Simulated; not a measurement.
Values are calculated unless marked as measured or tabulated.
Fractional charge and spin in the 6s shell of actinium: the spin-up occupation runs from 0 to 1 and the spin-down occupation from 0 to 1; the fullest corner is Ac3+, [Xe] 4f14 5d10 6p6 6s(up 1, down 1). Level of theory: scalar-relativistic Kohn-Sham, r2SCAN, spin-polarised, spherical densities, finite nucleus; meta-GGA in the generalised Kohn-Sham scheme; Fermi nuclear charge, rms radius of each element as measured or else 0.836 A^(1/3) + 0.57 fm (a radial shooting solver on a logarithmic mesh with Libxc functionals). Energy (eV) minus the two flat planes that join the four corners (they meet along the diagonal where the two added fractions sum to one electron); zero is where a piecewise linear energy would lie.

| down \ up | 0 | 0.25 | 0.5 | 0.75 | 1 |
|---|---|---|---|---|---|
| 0 | 0.000 | -1.178 | -1.571 | -1.178 | 0.000 |
| 0.25 | -1.178 | -1.465 | -0.973 | 0.297 | -1.131 |
| 0.5 | -1.571 | -0.973 | 0.396 | -0.940 | -1.507 |
| 0.75 | -1.178 | 0.297 | -0.940 | -1.415 | -1.129 |
| 1 | 0.000 | -1.131 | -1.507 | -1.129 | 0.000 |

Corners above the fullest one (they belong to Ac4+ and the next ion): (up 1, down 0) 68.978 eV, (up 0, down 1) 68.978 eV, (up 0, down 0) 151.86 eV. With half an added electron in each spin the energy lies 0.396 eV from the planes, and with half an added electron in spin up alone -1.571 eV. The planes are only a guide here: the flat-plane condition holds for ground states with one frontier orbital, while this shell lies below other occupied shells, so the corners above the fullest one are inner-hole states and not the ground states of those ions.

Time and hardware: 15 timed runs behind this needed 0.18 to 0.21 s of wall time each (median 0.2 s), on one thread (processor not recorded).
